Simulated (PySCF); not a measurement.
# What settings do to a single point of [Lu(P5)]2+

The sound run of [Lu(P5)]2+ (singlet in the valence; each metal's 4f electrons, 14 of them, lie in its core potential, out of spins and levels) uses PySCF 2.14.0, RKS TPSS, Lu lcecp-1-SVP with ECP60, P def2-SVP; non-relativistic Hamiltonian with scalar-relativistic core potentials where named; density fitting; no spin-orbit coupling, grid (50, 194), threshold 1e-8 Eh and 55 cycles, at the relaxed geometry:

```xyz
6

Lu    0.0000    0.0000   -1.0083
P     1.8502    0.0000    1.1521
P     0.5717    1.7596    1.1521
P    -1.4968    1.0875    1.1521
P    -1.4968   -1.0875    1.1521
P     0.5717   -1.7596    1.1521
```

There Lu1 has a Mulliken charge of 1.28 e and the dipole about the centre of mass is 2.92 D. Each run below changes one thing and starts from free metal ions and neutral atoms unless it says otherwise; with 55 cycles, smearing, a level shift and second-order steps follow where DIIS fails, and their cycles count. Energy shifts count from the sound run. On f atoms grids over 110 angular points are at least (60, 302).

```json
{"change": "charge changed by -3, spin kept, limit 88 cycles", "outcome": "refused", "cycles": "–", "energy shift (eV)": "–", "largest force component (eV/Å)": "–", "charge on Lu1 (e)": "–", "dipole about the centre of mass (D)": "–"}
{"change": "grid (30, 86)", "outcome": "converged", "cycles": "10", "energy shift (eV)": "-0.0901", "largest force component (eV/Å)": "0.08", "charge on Lu1 (e)": "1.28", "dipole about the centre of mass (D)": "2.91"}
```

**Question.** One further run converged with energy shift (eV) 0.46, largest force component (eV/Å) 1.53, charge on Lu1 (e) 1.27, dipole about the centre of mass (D) 3.24. Which change was it?
A. all coordinates × 1.05
B. threshold 0.0001
C. cycle limit 5

**Answer.** A.

**Question.** And the other changes listed?

**Answer.** 
```json
{"change": "cycle limit 5", "outcome": "not converged", "cycles": "5", "energy shift (eV)": "–", "largest force component (eV/Å)": "–", "charge on Lu1 (e)": "–", "dipole about the centre of mass (D)": "–"}
{"change": "threshold 0.0001", "outcome": "converged", "cycles": "8", "energy shift (eV)": "0.0000", "largest force component (eV/Å)": "0.01", "charge on Lu1 (e)": "1.28", "dipole about the centre of mass (D)": "2.92"}
```

Forces carry noise of the integration grid, about 0.01 to 0.03 eV/Å.

No frequency check is given that shows the relaxed geometry to be a minimum. An lcecp potential fixes the number of 4f electrons, so in runs with it no electron can move into or out of that shell.

Timing: 6 of the runs behind this (PySCF; inputs of 6 atoms; 1 unconverged or failed) lasted 3.4 to 44 s of wall time each (median 9.2 s), on 2 threads of Arm Neoverse V2. The hosts were shared, so the times are rough.
